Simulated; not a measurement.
All-electron atom: Fr LXVII in [Ar] 3d3.

Calculated with a radial shooting solver on a logarithmic mesh with Libxc functionals: scalar-relativistic Kohn-Sham, SCAN, spin-polarised, spherical densities, finite nucleus; open shells are filled with parallel spins first (spin-orbit coupling, left out, can overturn this in heavy ions); meta-GGA in the generalised Kohn-Sham scheme; Fermi nuclear charge, rms radius 5.6951 fm.

Energy parts (hartree):
part                       energy
total                 -19546.6425
kinetic                23097.1125
electron-nucleus      -44632.9621
Hartree                 2230.6308
exchange-correlation    -241.4237

Orbitals (lengths in bohr, moments of r in powers of bohr):
orbital  occ.  eigenvalue (hartree)      <r^2>  <1/r>      <r>
1s up       1             -3913.579  0.0003056  111.4  0.01480
1s down     1             -3913.551  0.0003055  111.4  0.01480
2s up       1             -865.2466   0.004540  26.39  0.06184
2s down     1             -864.2967   0.004532  26.41  0.06179
2p up       3             -760.1655   0.003938  22.63  0.05676
2p down     3             -759.3739   0.003929  22.66  0.05670
3s up       1             -331.4174    0.02668  10.30   0.1528
3s down     1             -330.3207    0.02676  10.26   0.1531
3p up       3             -300.9904    0.02728  9.235   0.1536
3p down     3             -299.8979    0.02738  9.207   0.1539
3d up       3             -276.4899    0.02172  8.621   0.1371

The highest occupied level is 3d up at -7523.7 eV. The density falls to 0.001 e/bohr^3 at r = 0.51 bohr.

Empty levels of this run are not shown, since the potential may be unsettled where no density lies.

The run behind this took 0.12 s on one thread (processor not recorded).
